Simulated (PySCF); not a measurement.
Job file and geometry (Å, from PBE0-D3(BJ)/def2-SVP) of an NMR shielding run on `CO[Si@@H]([SiH3])[GeH2][CH3]`, C2H12GeOSi2, GIAO B97-2/pcSseg-1 NMR shielding, non-relativistic, gas phase (PySCF); density fitting, a coarse starting grid and PySCF grid level 2 are the driver's defaults:

```
$ OMP_NUM_THREADS=1 python probes_run.py task.json out

{"job": {"kind": "nmr", "xc": "B97-2", "basis": "pcSseg-1", "pop": false}, "charge": 0, "multiplicity": 1}
C     -1.648479     2.136608    -0.561094
O     -0.520572     1.487312    -0.046277
Si    -0.585169     0.049241     0.817691
Si    -1.587402    -1.663352    -0.452479
Ge     1.699776    -0.453418     1.245096
C      2.654373    -0.334769    -0.459781
H     -2.352178     2.441694     0.235762
H     -1.323572     3.043888    -1.092977
H     -2.203606     1.502702    -1.278583
H     -1.398731     0.227655     2.069150
H     -1.598215    -2.921733     0.358789
H     -0.795868    -1.910724    -1.699159
H     -2.995922    -1.345637    -0.848519
H      1.837171    -1.870987     1.842247
H      2.293898     0.545963     2.259715
H      3.737510    -0.451070    -0.312832
H      2.303513    -1.119233    -1.145736
H      2.454746     0.644595    -0.917139
```

Question: Write the output of this run.

Answer: 
```
coarse grid: 65448 points
cycle   1  E = -2814.8033029290  dE = -5.723e-01  |g| = 1.006e+00  |ddm| = 3.719e+00
cycle   2  E = -2814.5605103947  dE =  2.428e-01  |g| = 1.452e+00  |ddm| = 2.134e+00
cycle   3  E = -2814.9168188143  dE = -3.563e-01  |g| = 2.562e-01  |ddm| = 1.756e+00
cycle   4  E = -2814.9277922467  dE = -1.097e-02  |g| = 7.534e-02  |ddm| = 2.422e-01
cycle   5  E = -2814.9284605727  dE = -6.683e-04  |g| = 1.212e-02  |ddm| = 5.810e-02
cycle   6  E = -2814.9284941470  dE = -3.357e-05  |g| = 3.524e-03  |ddm| = 1.601e-02
cycle   7  E = -2814.9284973041  dE = -3.157e-06  |g| = 8.275e-04  |ddm| = 3.859e-03
final grid: 134984 points
cycle   8  E = -2814.9284967340  dE = -6.621e-08  |g| = 9.603e-04  |ddm| = 3.120e-03
cycle   9  E = -2814.9284966179  dE =  1.161e-07  |g| = 1.222e-03  |ddm| = 1.788e-03
cycle  10  E = -2814.9284969261  dE = -3.082e-07  |g| = 6.183e-05  |ddm| = 1.003e-03
cycle  11  E = -2814.9284969270  dE = -9.227e-10  |g| = 2.470e-05  |ddm| = 8.045e-05
converged SCF energy = -2814.9284969270

GIAO shielding tensors (ppm)
atom      isotropic    diamagn.    paramagn.     s11        s22        s33       span
  0 C      127.588     240.997    -113.409    100.081    100.762    181.923     81.842
  1 O      344.996     400.964     -55.968    291.930    360.446    382.612     90.682
  2 Si     356.065     881.269    -525.204    270.481    328.618    469.096    198.615
  3 Si     466.954     881.451    -414.497    457.332    468.392    475.137     17.805
  4 Ge    1556.745    2761.505   -1204.760   1502.149   1513.114   1654.971    152.822
  5 C      192.062     252.378     -60.316    188.596    192.104    195.486      6.890
  6 H       27.990      27.589       0.401     24.273     24.980     34.717     10.443
  7 H       27.621      27.801      -0.181     23.059     25.159     34.644     11.585
  8 H       28.012      29.448      -1.436     23.570     26.487     33.978     10.408
  9 H       25.871      29.621      -3.750     23.487     24.187     29.938      6.451
 10 H       28.195      29.706      -1.512     25.053     26.277     33.254      8.201
 11 H       27.907      30.847      -2.940     24.464     27.046     32.213      7.749
 12 H       27.601      29.574      -1.972     24.123     25.731     32.950      8.827
 13 H       27.772      30.561      -2.789     22.164     22.485     38.666     16.503
 14 H       27.466      30.252      -2.786     21.334     22.316     38.748     17.414
 15 H       30.899      28.000       2.899     25.269     27.528     39.900     14.631
 16 H       31.076      32.098      -1.022     25.669     28.991     38.568     12.898
 17 H       30.841      32.273      -1.432     25.189     29.299     38.034     12.845
```

Question: Turn these shieldings into chemical shifts. Chemical shifts δ = σref − σ; TMS for 13C (σ = 183.69 ppm) and 29Si (σ = 357.41 ppm) and 1H (σ = 31.38 ppm); H2O for 17O (σ = 331.62 ppm); 73Ge (σ = 1321.30 ppm) against GeMe4, all at this level.

Answer: Averaging equivalent atoms: C 0: 56.1; C 5: -8.4; O 1: -13.4; Si 2: 1.3; Si 3: -109.5; Ge 4: -235; H 9: 5.50; H 14: 3.91; H 13: 3.60; H 6/7/8: 3.50; H 10/11/12: 3.47; H 15/16/17: 0.44 ppm. Experimental scales use liquid or dissolved standards, which lie at an offset from isolated H2O (liquid H2O: subtract about 36 ppm).

Relativistic effects, spin–orbit coupling among them, are left out; they matter for Ge and for the light atoms bonded to it.

Size and cost of the density-fitted run: 200 basis functions, 32 s wall time on 1 thread of an Arm Neoverse V2, shared host; peak memory 1.1 GiB.
